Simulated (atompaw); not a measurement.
## Logarithmic derivatives: Am, PAW (atompaw)

Am, PAW, made with atompaw 4.2.0.5 (PBEsol, scalar-relativistic). Core [Xe] 4f14 5d10, reference 5f7 6s2 6p6 6d0 7s2 7p0. Waves: 6s (bound): rc 1.80 bohr; 7s (bound): rc 3.00 bohr; 6p (bound): rc 1.90 bohr; 7p (bound, empty): rc 3.00 bohr; 6d (bound, empty): rc 3.00 bohr; 6d channel at 0.75 Ry: rc 3.00 bohr; 5f (bound): rc 3.00 bohr; 5f channel at 0.95 Ry: rc 1.65 bohr. Local part: bessel scheme, radius 2.90 bohr. Core correction: smooth core density matched at 1.85 bohr. Augmentation charge: besselshape compensation charge, radius 2.95 bohr; PAW radius 3.00 bohr; waves and projectors: custom rrkj gramschmidtortho.

The phase is arctan(r·u′/u) with u = r·R(r), unwrapped; energies in Ry, scanned from -6 to 5 Ry. A pole is an energy at which the radial function vanishes at the test radius. The pseudo phase is shifted by a multiple of π to meet the all-electron one at the reference energy, and phase errors are pseudo minus all-electron; the curves can meet again beyond the range given. Levels narrower than the energy grid can be missing from the lists of poles.

**Question.** For each channel, where are the poles, and over which energies does the pseudopotential scatter like the atom?

**Answer.**

```csv
channel,radius (bohr),reference energy (Ry),"poles, all-electron","poles, pseudo",unbroken range about the reference energy with phases within 0.05 rad,phase error 1 Ry above the reference energy (rad)
s,3.01,-0.29,"-3.70, 2.31","-3.70, 1.96",below 2.4,-0.020
p,3.01,-0.07,"-1.48, 4.14","-1.48, 4.62",the whole range,+0.013
d,3.01,-0.09,0.94,0.94,below 3.0,+0.000
f,3.01,-0.19,"-0.10, 3.95","-0.10, 4.37",below 4.6,+0.000
```

Phases in the p channel:

```json
{"E (Ry)": "-6.00", "all-electron": "1.425", "pseudo": "1.426"}
{"E (Ry)": "-5.76", "all-electron": "1.422", "pseudo": "1.422"}
{"E (Ry)": "-5.52", "all-electron": "1.418", "pseudo": "1.418"}
{"E (Ry)": "-5.28", "all-electron": "1.413", "pseudo": "1.414"}
{"E (Ry)": "-5.04", "all-electron": "1.409", "pseudo": "1.409"}
{"E (Ry)": "-4.80", "all-electron": "1.404", "pseudo": "1.404"}
{"E (Ry)": "-4.56", "all-electron": "1.398", "pseudo": "1.399"}
{"E (Ry)": "-4.32", "all-electron": "1.392", "pseudo": "1.392"}
{"E (Ry)": "-4.08", "all-electron": "1.384", "pseudo": "1.385"}
{"E (Ry)": "-3.84", "all-electron": "1.376", "pseudo": "1.377"}
{"E (Ry)": "-3.60", "all-electron": "1.366", "pseudo": "1.367"}
{"E (Ry)": "-3.36", "all-electron": "1.354", "pseudo": "1.355"}
{"E (Ry)": "-3.12", "all-electron": "1.339", "pseudo": "1.340"}
{"E (Ry)": "-2.88", "all-electron": "1.319", "pseudo": "1.320"}
{"E (Ry)": "-2.64", "all-electron": "1.290", "pseudo": "1.291"}
{"E (Ry)": "-2.40", "all-electron": "1.243", "pseudo": "1.243"}
{"E (Ry)": "-2.16", "all-electron": "1.139", "pseudo": "1.139"}
{"E (Ry)": "-1.92", "all-electron": "0.668", "pseudo": "0.670"}
{"E (Ry)": "-1.68", "all-electron": "-1.283", "pseudo": "-1.283"}
{"E (Ry)": "-1.44", "all-electron": "-1.597", "pseudo": "-1.597"}
{"E (Ry)": "-1.20", "all-electron": "-1.690", "pseudo": "-1.690"}
{"E (Ry)": "-0.96", "all-electron": "-1.744", "pseudo": "-1.743"}
{"E (Ry)": "-0.72", "all-electron": "-1.786", "pseudo": "-1.786"}
{"E (Ry)": "-0.48", "all-electron": "-1.827", "pseudo": "-1.827"}
{"E (Ry)": "-0.24", "all-electron": "-1.872", "pseudo": "-1.872"}
{"E (Ry)": "0.00", "all-electron": "-1.927", "pseudo": "-1.927"}
{"E (Ry)": "0.24", "all-electron": "-2.002", "pseudo": "-2.002"}
{"E (Ry)": "0.48", "all-electron": "-2.112", "pseudo": "-2.111"}
{"E (Ry)": "0.72", "all-electron": "-2.291", "pseudo": "-2.287"}
{"E (Ry)": "0.96", "all-electron": "-2.613", "pseudo": "-2.598"}
{"E (Ry)": "1.20", "all-electron": "-3.157", "pseudo": "-3.120"}
{"E (Ry)": "1.44", "all-electron": "-3.736", "pseudo": "-3.692"}
{"E (Ry)": "1.68", "all-electron": "-4.099", "pseudo": "-4.063"}
{"E (Ry)": "1.92", "all-electron": "-4.298", "pseudo": "-4.270"}
{"E (Ry)": "2.16", "all-electron": "-4.417", "pseudo": "-4.393"}
{"E (Ry)": "2.40", "all-electron": "-4.495", "pseudo": "-4.473"}
{"E (Ry)": "2.64", "all-electron": "-4.549", "pseudo": "-4.528"}
{"E (Ry)": "2.88", "all-electron": "-4.590", "pseudo": "-4.570"}
{"E (Ry)": "3.12", "all-electron": "-4.622", "pseudo": "-4.602"}
{"E (Ry)": "3.36", "all-electron": "-4.649", "pseudo": "-4.627"}
{"E (Ry)": "3.60", "all-electron": "-4.671", "pseudo": "-4.649"}
{"E (Ry)": "3.84", "all-electron": "-4.691", "pseudo": "-4.667"}
{"E (Ry)": "4.08", "all-electron": "-4.708", "pseudo": "-4.683"}
{"E (Ry)": "4.32", "all-electron": "-4.725", "pseudo": "-4.697"}
{"E (Ry)": "4.56", "all-electron": "-4.740", "pseudo": "-4.709"}
{"E (Ry)": "4.80", "all-electron": "-4.755", "pseudo": "-4.721"}
```

Timing: the atompaw run behind this needed 11 s of wall time on one thread (processor not recorded).
